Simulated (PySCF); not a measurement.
Two species compared at the same levels of theory.

First species: GeEtH3, C₂H₈Ge.
SMILES: `[H][Ge]([H])([H])[CH2]C`

Second species: C7H9FO.
SMILES: `O=C1C[C@@H]2CC[C@H]1[C@H]2F`

Levels: CAM-B3LYP/def2-SVPD for HOMO energy, LUMO energy, HOMO–LUMO gap and static isotropic polarisability; TDDFT CAM-B3LYP/def2-SVPD for lowest singlet excitation. Geometries: PBE0-D3(BJ)/def2-SVP. Each species is one conformer at its optimised geometry, gas phase, non-relativistic unless stated. Electronic properties by PySCF.

Values for the first species:

| Property | Result |
| --- | --- |
| HOMO energy | -9.65 eV |
| LUMO energy | 1.03 eV |
| HOMO–LUMO gap | 10.68 eV |
| Lowest singlet excitation | 7.68 eV |
| Static isotropic polarisability | 58.8 au |

(1) Estimate the same properties for the second species, and the change in each.

Results:

(1) 
```
                       property     first    second  second less first
                    HOMO energy  -9.65 eV  -8.74 eV           +0.91 eV
                    LUMO energy   1.03 eV   0.35 eV           -0.68 eV
                  HOMO–LUMO gap  10.68 eV   9.09 eV           -1.59 eV
      lowest singlet excitation   7.68 eV   4.32 eV           -3.36 eV
static isotropic polarisability   58.8 au   77.2 au           +18.4 au
```

On the first: The principal polarisabilities are 53.5, 55.8 and 67.1 au; their mean is the isotropic value. No computed singlet falls in the visible range (750 to 380 nm, 1.65 to 3.26 eV); S1 lies 4.42 eV above its blue end. The calculation is non-relativistic and has no spin–orbit coupling, an omission that weighs most on germanium.

On the second: The polarisability is 11.44 Å³ as a volume (1 au = 0.148185 Å³), or 1.14 au for each of the 68 electrons. S1 lies 4.77 eV below the HOMO–LUMO gap; its leading configuration is HOMO→LUMO, weight 0.92.

Of two timed runs behind this (TDDFT CAM-B3LYP/def2-SVPD; inputs of 11 to 18 atoms), the shorter needed 34 s of wall time and the longer 1.7 min, on one thread of AMD EPYC (where recorded). Some hosts were shared with other jobs, which can slow a run.
